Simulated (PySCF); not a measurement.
¹⁵N chemical shifts

Calculated, not measured (PySCF 2.14.0 with density-fitted response routines): shieldings: GIAO PBE0/pcSseg-1, GFN2-xTB geometry. One averaged value for each set of equivalent atoms, isolated molecule, one conformer, non-relativistic Hamiltonian.

Shieldings were converted by a linear fit to measured shifts: ¹⁵N: δ = -148.07 − 0.921σ (rms 6.3 ppm, 71 shifts vs CH3NO2, solution or neat liquid). Occasional misses reach two or three times the rms, and more in compound classes unlike the fitted ones.

Q: Give the ¹⁵N shifts of `C=C/C(=N\N)C(F)(F)F`, `O[SiH2]N1CC[SiH2]C1`, `CCn1nc(C)c(Cl)n1`, `N#Cc1nnsc1C#N`.

A: 
```
                                                    compound                                       environment  δ (ppm)
[CH2:1]=[CH:2]/[C:3](=[N:4]\[NH2:5])[C:6]([F:7])([F:8])[F:9]                                N4: imine nitrogen    -45.9
[CH2:1]=[CH:2]/[C:3](=[N:4]\[NH2:5])[C:6]([F:7])([F:8])[F:9]                     N5: nitrogen bonded to O or N   -277.1
                                         O[SiH2]N1CC[SiH2]C1  nitrogen bonded to 2 C, Si, in a 5-membered ring   -341.6
  [CH3:1][CH2:2][n:3]1[n:4][c:5]([CH3:6])[c:7]([Cl:8])[n:9]1            N4: pyridine-type nitrogen of an azole    -61.8
  [CH3:1][CH2:2][n:3]1[n:4][c:5]([CH3:6])[c:7]([Cl:8])[n:9]1            N9: pyridine-type nitrogen of an azole    -63.2
  [CH3:1][CH2:2][n:3]1[n:4][c:5]([CH3:6])[c:7]([Cl:8])[n:9]1                    N3: pyrrole-type ring nitrogen   -143.6
           [N:1]#[C:2][c:3]1[n:4][n:5][s:6][c:7]1[C:8]#[N:9]            N4: pyridine-type nitrogen of an azole     46.0
           [N:1]#[C:2][c:3]1[n:4][n:5][s:6][c:7]1[C:8]#[N:9]            N5: pyridine-type nitrogen of an azole     39.9
           [N:1]#[C:2][c:3]1[n:4][n:5][s:6][c:7]1[C:8]#[N:9]                              N9: nitrile nitrogen    -54.0
           [N:1]#[C:2][c:3]1[n:4][n:5][s:6][c:7]1[C:8]#[N:9]                              N1: nitrile nitrogen    -78.2
```

Timing: 4 timed runs behind this (PBE0/pcSseg-1 NMR shielding; inputs of 9 to 18 atoms) took 16 to 49 s of wall time each, on one thread of Arm Neoverse V1 or Intel Xeon Platinum 8488C (where recorded). Some hosts were shared, so the times are rough.
